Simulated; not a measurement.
Species: Ti4+. Configuration: [Ar].

Calculated with a radial shooting solver on a logarithmic mesh with Libxc functionals: scalar-relativistic Kohn-Sham, PBE, spin-polarised, spherical densities, finite nucleus; Fermi nuclear charge, rms radius 3.5921 fm.

Energy parts (hartree):
| part | energy |
|---|---|
| total | -850.21287 |
| kinetic | 857.49777 |
| electron-nucleus | -1985.70855 |
| Hartree | 318.47297 |
| exchange-correlation | -40.47505 |

Orbitals (lengths in bohr, moments of r in powers of bohr; <r^-3> diverges for s and p1/2; r(max) is where P^2 peaks):
orbital  occ.  eigenvalue (hartree)   <1/r>      <r>   r(max)  <r^-3>
1s          2             -180.9155   21.80  0.06960  0.04555       -
2s          2             -21.77646   4.548   0.3248   0.2689       -
2p          6             -18.36636   4.449   0.2899   0.2197   264.4
3s          2              -4.18691   1.442   0.9748   0.8578       -
3p          6              -3.28587   1.330    1.027   0.8817   33.83
3d          0              -1.92071   1.090    1.148   0.8809   3.036
4s          0              -1.36887  0.5681    2.381    2.219       -

The highest occupied level is 3p at -89.413 eV. The electron density at the nucleus is 8545 e/bohr^3 (large components only). The density falls to 0.001 e/bohr^3 at r = 2.52 bohr. Summed over all electrons, <r^2> = 10.43 bohr^2, which gives a Langevin (diamagnetic) susceptibility term of -8.26 x 10^-6 cm^3/mol.

The run behind this took 7.7 s of wall time on one thread (processor not recorded).
